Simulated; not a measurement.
The gradient vanishes at this geometry of C3H4Cl.

```xyz
8

C      0.2301     0.1989     0.3739
C      1.3870    -0.4140     0.3025
Cl     2.8120    -0.3447     1.1630
C     -0.9148    -0.0587    -0.5496
H      0.0906     0.9466     1.1577
H     -1.1984     0.8562    -1.0777
H     -1.7934    -0.3944     0.0088
H     -0.6631    -0.8199    -1.2879
```
Charge 0, spin multiplicity 2.

Is this stationary point a minimum or a saddle point for PBE0-D3(BJ)/def2-TZVP, unrestricted as run? Give the evidence from the Hessian.

Minimum. Vibrational wavenumbers (cm⁻¹): 186, 225, 240, 428, 758, 783 (the lowest ones). The finite-difference Hessian keeps the D3 coordination weights fixed. This is the 1-chloroprop-1-en-1-yl radical; a different isomer, the 2-chloroallyl radical (CH2–CCl–CH2, C2v), lies 20.8 kcal/mol lower at this level. At this point <S²> = 0.76.
